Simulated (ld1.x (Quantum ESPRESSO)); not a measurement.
Pseudopotential generation for Pb: PAW, BLYP, scalar-relativistic.

```json
{
  "Element": "Pb",
  "Generator": "ld1.x (Quantum ESPRESSO) 7.5",
  "Type": "PAW",
  "Functional": "BLYP",
  "Relativity": "scalar-relativistic",
  "Frozen core": "[Xe] 4f14",
  "Valence charge": "14",
  "Reference configuration": "5d10 6s2 6p0 (charge +2)",
  "Partial waves": "6s (bound): rcut 1.80, rcutus 2.10 bohr; 6s channel at -0.7 Ry: rcut 1.80, rcutus 2.10 bohr; 6p (bound, empty): rcut 1.65, rcutus 2.30 bohr; 6p channel at 2.9 Ry: rcut 1.65, rcutus 2.30 bohr; 5d (bound): rcut 1.50, rcutus 1.75 bohr; 5d channel at -1.2 Ry: rcut 1.50, rcutus 1.75 bohr; 5f channel at 0.25 Ry: rcut 1.65, rcutus 2.00 bohr",
  "Local potential": "all-electron potential smoothed inside 1.70 bohr (lloc = -1)",
  "Core correction": "a·sin(br)/r model core, default radius (ld1.x builds one for every PAW set, though the input has nlcc=.false.)",
  "Augmentation charge": "PSQ, inside the norm-conserving radii"
}
```

All-electron outer shells of the reference configuration (BLYP, scalar-relativistic, ld1.x):

```csv
shell,level (eV),outermost node (bohr),outermost maximum (bohr)
5p,-102.42,0.49,0.88
5d,-37.63,0.52,1.07
6s,-27.45,1.01,1.93
6p,-17.28,1.18,2.41
```

(1) Does this generation succeed?

Answers

(1) No. ld1.x (Quantum ESPRESSO) 7.5 stopped with "new_paw_hamiltonian: negative rho": the spherical valence density built from the smooth waves and the augmentation charge turned negative at some radius.

Time and hardware: the calculation behind this lasted 0.74 s of wall time on one thread (processor not recorded).
